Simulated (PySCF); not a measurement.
Isomers of C6H7OP. Method used: PySCF, TDDFT CAM-B3LYP/def2-SVPD, vertical, gas phase, core orbitals frozen in the response. Geometries: GFN2-xTB; one conformer of each isolated species. Triplets are in the Tamm–Dancoff approximation.

A. `c1c(pccc1)OC`
B. `C=CC1=COC(C)=P1`
C. `c1c(C)pc(o1)C=C`
D. `C#CCP=C=COC`

Lowest singlet levels (six at most, fewer where fewer were computed) with oscillator strengths:

1. 3.55 eV (f 0.001); 5.22 eV (f 0.022); 5.37 eV (f 0.004); 5.44 eV (f 0.032); 5.81 eV (f 0.278); 6.01 eV (f 0.785); T1 2.89 eV
2. 5.01 eV (f 0.134); 5.30 eV (f 0.000); 5.59 eV (f 0.102); 5.94 eV (f 0.012); 6.06 eV (f 0.001); 6.09 eV (f 0.554); T1 3.13 eV
3. 4.53 eV (f 0.041); 5.17 eV (f 0.034); 5.25 eV (f 0.012); 5.89 eV (f 0.397); 5.94 eV (f 0.001); 6.32 eV (f 0.334); T1 3.19 eV
4. 4.11 eV (f 0.286); 5.33 eV (f 0.014); 5.39 eV (f 0.011); 5.78 eV (f 0.004); 6.08 eV (f 0.121); 6.12 eV (f 0.009); T1 2.28 eV

Task: Match each spectrum to its molecule.

Result: 1 = D, 2 = B, 3 = A, 4 = C.
- A: S1 at 4.53 eV, HOMO→LUMO (73%), HOMO-1→LUMO+1 (11%); Löwdin shares by element: HOMO carbon 32% or more, phosphorus 24%, oxygen 18% (atoms not listed hold the other 26%); LUMO carbon 46% or more, phosphorus 30% (atoms not listed hold the other 24%); HOMO -7.76 and LUMO -0.27 eV; point group Cs.
- B: S1 at 5.01 eV, HOMO→LUMO (84%); Löwdin shares by element: HOMO carbon 56% or more, phosphorus 11% (atoms not listed hold the other 34%); LUMO carbon 40% or more, phosphorus 32% (atoms not listed hold the other 29%); HOMO -7.70 and LUMO 0.14 eV; point group Cs, 1 of its 6 listed states under f = 0.0005.
- C: S1 at 4.11 eV, HOMO→LUMO (97%); Löwdin shares by element: HOMO carbon 52% or more, phosphorus 21% (atoms not listed hold the other 28%); LUMO carbon 48% or more, phosphorus 24% (atoms not listed hold the other 28%); HOMO -7.28 and LUMO -0.60 eV.
- D: S1 at 3.55 eV, HOMO→LUMO (95%); Löwdin shares by element: HOMO carbon 36% or more, phosphorus 20%, oxygen 17% (atoms not listed hold the other 27%); LUMO carbon 44% or more, phosphorus 41% (atoms not listed hold the other 15%); HOMO -7.76 and LUMO -0.54 eV.

Run times: 4 timed runs behind this (TDDFT CAM-B3LYP/def2-SVPD; inputs of 15 atoms) needed 46 to 84 s of wall time each, on one thread of Arm Neoverse V1 (where recorded). Some hosts were shared with other jobs, which can slow a run.
